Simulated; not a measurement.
All-electron atom: Hf4+ in [Xe] 4f14.

All-electron calculation, Dirac Kohn-Sham, BP86, spin-unpolarised, spherical densities, point nucleus. Program: a radial shooting solver on a logarithmic mesh with Libxc functionals.

Energy parts (Ry):
part                       energy
total                 -30193.5480
kinetic                33782.8818
electron-nucleus      -74994.2491
Hartree                11638.8496
exchange-correlation    -621.0302

Orbitals (lengths in bohr, moments of r in powers of bohr; r(90%) holds 90 % of the orbital's charge):
| orbital | occ. | eigenvalue (Ry) | r(90%) | <r> |
|---|---|---|---|---|
| 1s1/2 | 2 | -4795.872 | 0.0345 | 0.01898 |
| 2s1/2 | 2 | -822.1490 | 0.125 | 0.07975 |
| 2p1/2 | 2 | -785.3131 | 0.110 | 0.06611 |
| 2p3/2 | 4 | -697.6722 | 0.120 | 0.07384 |
| 3s1/2 | 2 | -189.6531 | 0.306 | 0.2081 |
| 3p1/2 | 2 | -173.3302 | 0.298 | 0.1980 |
| 3p3/2 | 4 | -154.5489 | 0.318 | 0.2124 |
| 3d3/2 | 4 | -126.9370 | 0.290 | 0.1863 |
| 3d5/2 | 6 | -122.8417 | 0.296 | 0.1908 |
| 4s1/2 | 2 | -40.61997 | 0.673 | 0.4681 |
| 4p1/2 | 2 | -33.93441 | 0.691 | 0.4746 |
| 4p3/2 | 4 | -29.63786 | 0.739 | 0.5075 |
| 4d3/2 | 4 | -18.65675 | 0.795 | 0.5287 |
| 4d5/2 | 6 | -17.87037 | 0.812 | 0.5402 |
| 4f5/2 | 6 | -4.32927 | 1.12 | 0.6635 |
| 4f7/2 | 8 | -4.20030 | 1.14 | 0.6749 |
| 5s1/2 | 2 | -7.92363 | 1.62 | 1.125 |
| 5p1/2 | 2 | -6.00106 | 1.80 | 1.239 |
| 5p3/2 | 4 | -5.39895 | 1.94 | 1.332 |
| 5d3/2 | 0 | -2.88048 | 2.65 | 1.773 |
| 5d5/2 | 0 | -2.81915 | 2.70 | 1.810 |
| 6s1/2 | 0 | -2.54778 | 3.68 | 2.594 |

The highest occupied level is 4f7/2 at -57.148 eV. For comparison, the ionisation energy in NIST's Atomic Spectra Database is 68.37 eV (semi-empirical). In exact Kohn-Sham theory the highest level is minus the ionisation energy, but local and semilocal functionals leave it too shallow, through self-interaction and a potential that decays too fast; potentials with the right tail come closer.

Timing: the calculation behind this took 0.2 s (wall time) on one thread (processor not recorded).
